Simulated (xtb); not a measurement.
football cage [(HSn)11(benzylSn)O14(OH)6]2+, five-coordinate site (charge 2, multiplicity 1), xtb with GFN2-xTB. Convergence was not reached.

```
xtb start.xyz --ohess tight --gfn 2 --chrg 2 --uhf 0 --iterations 400

# start.xyz
63

Sn     1.822000     0.187600     0.431400
Sn     0.220700     2.937100     0.434500
Sn    -2.944400     2.939300     0.418500
Sn    -4.466200     0.215400     0.433100
Sn    -2.927000    -2.521900     0.416600
Sn     0.222400    -2.510400     0.434300
O      1.050800     1.586300     1.820500
O     -1.337600     2.976200     1.815200
O     -3.736800     1.601000     1.839700
O     -3.737600    -1.171600     1.830300
O     -1.362000    -2.547300     1.829100
O      1.047100    -1.161100     1.827000
Sn     0.446100     0.223400     3.293100
Sn    -2.277200     1.795000     3.309700
Sn    -2.265000    -1.376600     3.303000
O     -1.349400     0.227200     2.268300
O     -0.553100     1.599400     4.508800
O     -2.946000     0.219000     4.516700
O     -0.557200    -1.169700     4.513100
O      1.012200     1.602500    -0.951600
O     -1.361100     2.971300    -0.966100
O     -3.731500     1.568000    -0.965600
O     -3.732000    -1.150400    -0.978100
O     -1.349700    -2.541100    -0.962600
O      1.053000    -1.181100    -0.952900
Sn    -0.447800     1.806300    -2.439100
Sn    -3.175900     0.196000    -2.422100
Sn    -0.429700    -1.358300    -2.427500
O     -1.345400     0.206800    -1.405000
O     -2.150800     1.602000    -3.661600
O     -2.148800    -1.165100    -3.644800
O      0.244600     0.200700    -3.664300
H      1.081300     4.434600     0.454800
H     -3.777000     4.419300     0.419500
H     -6.211900     0.221400     0.439300
H     -3.777800    -3.997200     0.422000
H      1.083600    -3.970600     0.462200
H      1.969300     0.192800     4.155900
H     -3.006700     3.079200     4.136500
H     -2.988800    -2.636900     4.146300
H     -0.327900     1.990500     5.357700
H     -3.404100     0.233700     5.355300
H     -0.310500    -1.570600     5.374900
H      0.310100     3.087600    -3.306300
H     -4.654100     0.205000    -3.280400
H      0.309300    -2.650600    -3.300000
H     -2.374800     1.991500    -4.502800
H     -2.374900    -1.547500    -4.495900
H      0.707100     0.201500    -4.506800
C      3.956800     0.221700     0.413900
C      4.613000    -0.395200    -0.802200
C      4.899900    -1.769400    -0.837500
C      5.501700    -2.333700    -1.976800
C      5.799800    -1.524900    -3.078400
C      5.501300    -0.164800    -3.045300
C      4.925400     0.373000    -1.914600
H      4.307300    -0.310100     1.316100
H      4.318100     1.255700     0.527100
H      4.708800    -2.404700     0.013300
H      5.751100    -3.395700    -1.964400
H      6.275800    -1.952000    -3.953800
H      5.727300     0.449400    -3.906800
H      4.674800     1.461400    -1.924500
```

The last lines of the output:

```
       106        2.0000           -0.6003063             -16.3352
       107        2.0000           -0.5939685             -16.1627
       108        2.0000           -0.5797899             -15.7769
       109        2.0000           -0.5793782             -15.7657 (HOMO)
       110                         -0.5320196             -14.4770 (LUMO)
       111                         -0.5225692             -14.2198
       112                         -0.5202469             -14.1566
       113                         -0.5098668             -13.8742
       114                         -0.4993575             -13.5882
       ...                                ...                  ...
       240                          1.8460333              50.2331
      -------------------------------------------------------------
                  HL-Gap            0.0473585 Eh            1.2887 eV
             Fermi-level           -0.5554664 Eh          -15.1150 eV


         :::::::::::::::::::::::::::::::::::::::::::::::::::::
         ::                     SUMMARY                     ::
         :::::::::::::::::::::::::::::::::::::::::::::::::::::
         :: total energy            -132.779817554436 Eh    ::
         :: gradient norm              0.150061862006 Eh/a0 ::
         :: HOMO-LUMO gap              1.288690961747 eV    ::
         ::.................................................::
         :: SCC energy              -133.264873121843 Eh    ::
         :: -> isotropic ES            0.712309622016 Eh    ::
         :: -> anisotropic ES         -0.124752654789 Eh    ::
         :: -> anisotropic XC          0.015010962816 Eh    ::
         :: -> dispersion             -0.146436927970 Eh    ::
         :: repulsion energy           0.485055567407 Eh    ::
         :: add. restraining           0.000000000000 Eh    ::
         :: total charge               2.000000000019 e     ::
         :::::::::::::::::::::::::::::::::::::::::::::::::::::

last geometry written to: xtblast.xyz

########################################################################
[ERROR] Program stopped due to fatal error
-5- Geometry optimization failed
-4- xtb_geoopt: Trying to recover from failed geometry optimization
-3- xtb_geoopt: Geometry optimization did not converge
-2- optimizer_ancopt: Could not relax/optimize structure
-1- optimizer_relax: |grad| > 500, something is totally wrong!
########################################################################
```
